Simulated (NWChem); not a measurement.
Al₂F₆; SMILES of its parts [F][Al]([F])[F].[F][Al]([F])[F]

```xyz
8

Al     0.0000     1.3787     0.0000
Al     0.0000    -1.3787     0.0000
F      0.0000     0.0000     1.1807
F      1.4429     2.1596     0.0000
F     -1.4429     2.1596     0.0000
F      0.0000     0.0000    -1.1807
F      1.4429    -2.1596     0.0000
F     -1.4429    -2.1596     0.0000
```
Atoms are numbered in this order, from 1.

Level: B3LYP/6-31G* (spherical d) (NWChem), optimised geometry, unscaled harmonic frequencies. 

```tsv
frequency (cm⁻¹)	IR intensity (km/mol)
56	2.4
98	0.0
174	0.0
176	0.0
199	0.0
212	60.0
235	75.9
266	0.0
322	40.8
398	0.0
465	0.0
566	172.2
589	0.0
604	237.1
809	311.2
853	0.0
985	0.0
997	271.2
```

```json
{
 "zero_point_energy": "11.4 kcal/mol",
 "thermal correction to the enthalpy at 298.15 K (with zero-point energy)": "17.9 kcal/mol",
 "heat capacity Cv": "30.4 cal/(mol K)",
 "entropy at 298.15 K and 1 atm (symmetry number 4)": "93.4 cal/(mol K)",
 "dipole_moment": "0.00 D"
}
```

Rigid rotor and harmonic oscillator; modes under 100 cm⁻¹ make the entropy uncertain.
